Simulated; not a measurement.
Program: an electronic-structure code. Geometries: PBE0-D4/def2-TZVP. ΔE: electronic, gas phase. CCSD(T)/CBS is the MP2 limit (def2-TZVPP, def2-QZVPP) plus CCSD(T) − MP2 in def2-TZVPP, frozen cores. This one scheme is used for every species. Functionals use def2-TZVPP. B3LYP here is the variant with VWN-RPA as its local correlation; programs differ in this. HSE06 is defined as in plane-wave codes. def2 core potentials past Kr. For Sb outer-core shells are correlated without core-valence functions, which leaves a few kJ/mol of doubt a bond. One conformer a species, not always the lowest.

`S[CH2][SbH2]` + `O=CO` → `O=COCS` + `[SbH3]`  (substitution at a C–Sb bond)

```csv
level,ΔE (kcal/mol),difference from CCSD(T)/CBS
LDA (SPW92),8.6,-5.0
PBE-D4,11.4,-2.2
revPBE-D4,11.6,-2.0
BLYP-D4,10.9,-2.7
B97M-V,9.5,-4.1
PBE0-D4,11.7,-1.9
B3LYP-D4,11.0,-2.6
r2SCANh-D4,10.9,-2.7
r2SCAN0-D4,11.1,-2.5
HSE06-D4,11.8,-1.8
BHLYP-D4,11.2,-2.4
ωB97X-V,10.1,-3.5
ωB97M-V,11.0,-2.6
B2PLYP,11.4,-2.2
PBE-QIDH,12.5,-1.1
revPBE,11.6,-2.0
BLYP,9.9,-3.7
r2SCAN,10.6,-3.0
PBE0,11.3,-2.3
B3LYP,10.1,-3.5
r2SCANh,10.8,-2.8
r2SCAN0,11.0,-2.6
HSE06,11.3,-2.3
CAM-B3LYP,9.0,-4.6
LC-ωPBE,10.7,-2.9
RPA@PBE/def2-TZVPP,10.7,-2.9
MP2/def2-SVP,9.4,-4.2
CCSD/def2-SVP,7.0,-6.6
CCSD(T)/def2-SVP,6.9,-6.7
HF/def2-TZVPP,9.0,-4.6
MP2/def2-TZVPP,14.6,1.0
SCS-MP2/def2-TZVPP,13.1,-0.5
CCSD/def2-TZVPP,11.6,-2.0
CCSD(T)/def2-TZVPP,11.8,-1.8
HF/def2-QZVPP,9.1,-4.5
MP2/def2-QZVPP,15.6,2.0
SCS-MP2/def2-QZVPP,14.1,0.5
HF/CBS(def2),9.1,-4.5
MP2/CBS(def2),16.4,2.8
CCSD/CBS(def2),13.4,-0.2
CCSD(T)/CBS,13.6,0
```

Largest T1 diagnostic among the species: 0.016.

Leaving LDA and LC-ωPBE aside and taking each functional with its dispersion term where it has one, the values spread over 3.0 kcal/mol, from B97M-V to PBE-QIDH. LDA lies −2.4 kcal/mol from PBE without D4. At CCSD(T), def2-SVP lies −6.7 kcal/mol from the extrapolated value and def2-TZVPP −1.8 kcal/mol. The D4 term adds +0.9 kcal/mol with B3LYP and +0.4 kcal/mol with PBE0; it sums over pairs of atoms, weighted by their polarisabilities, and B3LYP, whose exchange is more repulsive, gets the larger term.

CCSD(T)/CBS has its own doubt, a few kJ/mol and more with outer-core shells, so smaller differences from it don't rank the levels.

Wall times of runs on species here (4 to 9 atoms): revPBE-D4/def2-TZVPP single point (4 runs), 0.35 to 2.9 s each; CCSD(T)/def2-SVP single point (4 runs), 0.3 to 6 s each; B3LYP-D4/def2-TZVPP single point (4 runs), 0.5 to 6.5 s each; r2SCANh-D4/def2-TZVPP single point (4 runs), 2.1 to 19 s each; PBE0-D4/def2-TZVP relaxation (4 runs), 1.9 to 76 s each; CCSD(T)/def2-QZVPP single point (2 runs), 8.5 s to 8 min each. They ran on 2 threads of AMD EPYC or Arm Neoverse V1 (where recorded). Some hosts were shared, and the program was a development build.
